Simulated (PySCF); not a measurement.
CH4O, charge +1, doublet, geometry from GFN2-xTB (a state made from the parent by changing its charge; the spin is typed, not shown lowest).

The PySCF input:
```python
from pyscf import gto, scf, dft

mol = gto.Mole()
mol.atom = '''
    C    -0.082037    0.604932    0.114824
    O     0.060677   -0.683665   -0.174940
    H    -1.181986    0.862145    0.113912
    H     0.624829   -1.229700    0.412463
    H     0.439107    0.991989    0.997121
    H     0.124851    1.215294   -0.812918
'''
mol.basis = '3-21g'
mol.charge = 1
mol.spin = 1
mol.verbose = 4
mol.build()

mf = dft.UKS(mol)
mf.xc = 'pbe'
mf.kernel()
```

Problem. What does this run give for the number of basis functions, nuclear repulsion energy, Mulliken (on the basis functions themselves) charges in atom order, <S^2>?

Solution. 
```yaml
number_of_basis_functions: 26
nuclear_repulsion_energy: 41.3192 Eh
Mulliken (on the basis functions themselves) charges in atom order: C1 -0.40, O2 -0.26, H3 0.42, H4 0.49, H5 0.34, H6 0.42
"<S^2>": 0.752
```

These values belong to the state on which the SCF converged, which isn't shown to be the lowest.
